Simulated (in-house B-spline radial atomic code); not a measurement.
Configurations of Cm⁶⁺, with energies counted from [Rn] 5f4. Method: Dirac-Hartree-Fock, average of configuration, Fermi nucleus of rms radius 5.81532 fm. Calculated with a B-spline radial code for spherical atoms. Energies include first-order Breit, QED and recoil terms.

Occupations are held fixed; configurations that lie above the ionisation limit could autoionise.

| configuration | E - E(ref) (eV) | highest orbital | its <r> (bohr) |
| --- | --- | --- | --- |
| [Xe] 4f14 5d10 5f4 6s2 6p5 6d1 | 35.477 | 6d5/2 | 1.976 |
| [Rn] 5f3 7d1 | 51.635 | 7d5/2 | 3.769 |
| [Rn] 5f3 8p1 | 58.079 | 8p3/2 | 4.974 |
| [Rn] 5f3 9d1 | 70.841 | 9d5/2 | 8.454 |
| [Rn] 5f3 10p1 | 72.833 | 10p3/2 | 10.03 |
| [Xe] 4f14 5d10 5f4 6s2 6p5 10s1 | 84.316 | 10s1/2 | 9.057 |
| [Xe] 4f14 5d9 5f4 6s2 6p6 8s1 | 178.43 | 8s1/2 | 4.303 |

Q: Order these further configurations by energy, lowest first.
A. [Xe] 4f14 5d9 5f4 6s2 6p6 6g1
B. [Rn] 5f3 5g1
C. [Rn] 5f3 7p1
D. [Rn] 5f3 7s1
E. [Rn] 5f3 6d1

A: E (21.335 eV), D (29.323 eV), C (39.554 eV), B (59.617 eV), A (192.85 eV).

Q: How far above the reference does [Rn] 5f3 8d1 lie?

A: 64.055 eV; its least bound orbital is 8d5/2 with <r> = 5.902 bohr.

Q: How far above the reference does [Xe] 4f14 5d10 5f4 5g1 6s2 6p5 lie?

A: 72.68 eV; its least bound orbital is 5g7/2 with <r> = 3.624 bohr.

Q: How far above the reference does [Xe] 4f14 5d10 5f4 6s2 6p5 7s1 lie?

A: 42.81 eV; its least bound orbital is 7s1/2 with <r> = 2.582 bohr.

Timing: 16 timed runs behind this needed 1.7 to 2.1 s of wall time each (median 1.9 s), on one thread (processor not recorded).
